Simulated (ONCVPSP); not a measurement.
## LDA (Perdew-Zunger) ONCV dataset for niobium (Nb), scalar-relativistic all-electron reference.

Input for ONCVPSP 4.0.1:

```
# ATOM AND REFERENCE CONFIGURATION
# atsym  z   nc   nv     iexc    psfile
  Nb 41.00    8    2        3      upf
#
#   n    l    f
    1    0    2.00
    2    0    2.00
    2    1    6.00
    3    0    2.00
    3    1    6.00
    3    2   10.00
    4    0    2.00
    4    1    6.00
    4    2    4.00
    5    0    0.75
#
# PSEUDOPOTENTIAL AND OPTIMIZATION
# lmax
    2
#
#   l,   rc,      ep,       ncon, nbas, qcut
    0    2.40    0.00    3    8    2.10
    1    2.20    0.30    5    9    4.00
    2    2.40    0.00    5   10    7.80
#
# LOCAL POTENTIAL
# lloc, lpopt,  rc(5),   dvloc0
    4    5    1.40    6.00
#
# VANDERBILT-KLEINMAN-BYLANDER PROJECTORs
# l, nproj, debl
    0    2    0.60
    1    2    2.10
    2    2    2.30
#
# MODEL CORE CHARGE
# icmod, fcfact, rcfact
    3    5.25    1.30
#
# LOG DERIVATIVE ANALYSIS
# epsh1, epsh2, depsh
   -2.00    5.00    0.02
#
# OUTPUT GRID
# rlmax, drl
    6.00    0.01
#
# TEST CONFIGURATIONS
# ncnf
    4
# nvcnf
#   n    l    f
    2
    4    2    4.00
    5    0    1.00
#
    2
    4    2    4.00
    5    0    0.00
#
    2
    4    2    3.00
    5    0    0.00
#
    2
    4    2    1.00
    5    0    0.00
#
```

Command:

```bash
oncvpsp.x < Nb.dat > Nb.out
```

Resulting log (shortened: citation, most of the input echo, consistency checks and plot data are left out):

```
[... start of the log left out ...]
         0.00010     0.00272        8.07
         0.00001     0.00027       24.18

Calculating optimized projector #   2

 for l=   0

    Fraction of norm inside rc  0.167066
    Optimizing pswf for qcut=   2.11 a_B^-1,  ecut=   2.22 Ha
    Residual kinetic energy error=  1.29D-02 Ha

    Energy error per electron        Cutoff
         Ha          eV             Ha
         0.01000     0.27211        2.99
         0.00100     0.02721       25.98
         0.00010     0.00272       51.93
         0.00001     0.00027       60.30

   Wellstate for l =  1  n =  6
     eigenvalue =   0.3000
     asymptotic potential =   0.8000
     half-point radius =  8.2331

   Wellstate for l =  1  n =  7
     eigenvalue =   2.4000
     asymptotic potential =   2.9000
     half-point radius =  4.3638

Calculating optimized projector #   1

 for l=   1

    Fraction of norm inside rc  0.062207
    Optimizing pswf for qcut=   4.00 a_B^-1,  ecut=   7.99 Ha

optimize: ERROR ps0norm > uunorm, code will stop
```

The run stopped because the continuity conditions at rc already need more norm inside rc than the all-electron wave has, so norm conservation cannot be met.

The run took about 0.79 s on one core of a shared server CPU.
